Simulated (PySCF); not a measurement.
One of the candidates below gave these computed data.

All candidates are C6H12P (charge +1).

* NMR, other nuclei: isotropic shieldings of nuclei other than C and H, by class: 330 (1 P) ppm [GIAO PBE0/pcSseg-1]
* 1H NMR: chemical shifts (computed TMS as zero) by class: 5.50 (1 H), 3.52 (1 H), 3.48 (1 H), 2.85 (1 H), 2.44 (1 H), 2.35 (1 H), 2.19 (3 H), 1.60 (3 H) ppm [GIAO PBE0/pcSseg-1]
* Polarisability: 85.5 au [CAM-B3LYP/def2-SVPD]
* Rotational structure: rotational constants A, B, C: 3.095, 1.355, 1.224 GHz [GFN2-xTB]
* 13C NMR: chemical shifts (computed TMS as zero) by class: 90.9 (1 C), 69.3 (1 C), 17.2 (1 C), 16.0 (1 C), 8.2 (1 C), 1.3 (1 C) ppm [GIAO PBE0/pcSseg-1]
* UV, first state: lowest singlet excitation: 6.43 eV (193 nm, f = 0.000) [TDDFT CAM-B3LYP/def2-SVPD]

Gas-phase values; electronic properties from PySCF, density fitting. Levels stand in brackets. One conformer (not necessarily the lowest) at the GFN2-xTB geometry, without solvent, vibrations or thermal averaging. NMR values are class means; diastereotopic atoms form classes of their own.

Question: Which candidate is it?
A. `CC1=C(C)[PH2+]CC1`
B. `CC1=C[P@@H+]1C(C)C`
C. `C#CC[P@@H+](C)CC`
D. `C1C[P@H+]2CC[C@@H]1C2`

Answer: C. It is `C#CC[P@@H+](C)CC`. Numbering: `[CH:1]#[C:2][CH2:3][P@@H+:4]([CH3:5])[CH2:6][CH3:7]`. 6 carbons fall into 6 classes; from least to most shielded: terminal alkyne carbon [C1] (90.9 ppm), alkyne carbon [C2] (69.3 ppm), sp3 carbon bound to phosphorus [C6] (17.2 ppm), sp3 carbon bound to phosphorus [C3] (16.0 ppm), methyl carbon [C7] (8.2 ppm), sp3 carbon bound to phosphorus [C5] (1.3 ppm). Hydrogen classes from least to most shielded: 1 H on a phosphonium phosphorus, P4 (5.50 ppm), 1 H on an sp3 carbon bound to phosphorus, C3 (3.52 ppm), 1 H on an sp3 carbon bound to phosphorus, C3 (3.48 ppm), 1 H on an sp3 carbon bound to phosphorus, C6 (2.85 ppm), 1 H on a terminal alkyne carbon, C1 (2.44 ppm), 1 H on an sp3 carbon bound to phosphorus, C6 (2.35 ppm), 3 H on an sp3 carbon bound to phosphorus, C5 (2.19 ppm), 3 H on a methyl carbon, C7 (1.60 ppm, a mean of values up to 1.1 ppm apart in this geometry). The other shieldings belong to: 330 ppm, phosphonium phosphorus [P4]. The optimised geometry has point group C1 and is an asymmetric top.

The others, at the same levels:
- `CC1=C(C)[PH2+]CC1` fails: its computed 13C shifts are 185.0 (1 C), 109.9 (1 C), 44.6 (1 C), 20.3 (1 C), 15.1 (1 C), 12.6 (1 C) ppm, 1H shifts are 6.44 (2 H), 3.43 (2 H), 2.89 (2 H), 2.51 (3 H), 2.42 (3 H) ppm and lowest singlet excitation is 6.17 eV (201 nm, f = 0.018) (against 6.43 eV).
- `C1C[P@H+]2CC[C@@H]1C2` fails: it has 4 carbon classes against 6; its computed 13C shifts are 38.3 (1 C), 31.1 (2 C), 31.1 (1 C), 18.8 (2 C) ppm, 1H shifts are 6.43 (1 H), 3.31 (1 H), 2.45 (2 H), 2.43 (2 H), 2.43 (2 H), 2.34 (2 H), 2.32 (2 H) ppm and rotational constant A is 2.801 GHz (against 3.095 GHz).
- `CC1=C[P@@H+]1C(C)C` fails: its computed 13C shifts are 149.3 (1 C), 118.8 (1 C), 36.5 (1 C), 20.2 (1 C), 18.4 (1 C), 16.4 (1 C) ppm, 1H shifts are 8.25 (1 H), 4.93 (1 H), 3.30 (1 H), 3.17 (3 H), 1.84 (3 H), 1.16 (3 H) ppm and static isotropic polarisability is 87.4 au (against 85.5 au).

Each candidate is one conformer, not necessarily the lowest. The conformers computed, where there is a choice (atom-mapped SMILES and torsion angles):
- `[CH:1]#[C:2][CH2:3][P@@H+:4]([CH3:5])[CH2:6][CH3:7]`: C2–C3–P4–C5 -62°, C3–P4–C6–C7 -179°
- `[CH3:1][C:2]1=[CH:3][P@@H+:4]1[CH:5]([CH3:6])[CH3:7]`: C3–P4–C5–C6 90°

The conformers of `CC1=C(C)[PH2+]CC1` and `C1C[P@H+]2CC[C@@H]1C2` aren't listed.

Wall time of the runs with 19 atoms in the input: PBE0/pcSseg-1 NMR shielding (4 runs), 20 to 86 s each; TDDFT CAM-B3LYP/def2-SVPD (3 runs), 62 s to 2.3 min each; TDDFT B3LYP/def2-SVPD, 2.1 min. They ran on one thread of Arm Neoverse V1 or Intel Xeon 6975P-C (where recorded). Each time covers all that its run computed. Some hosts were shared with other jobs, which can slow a run.
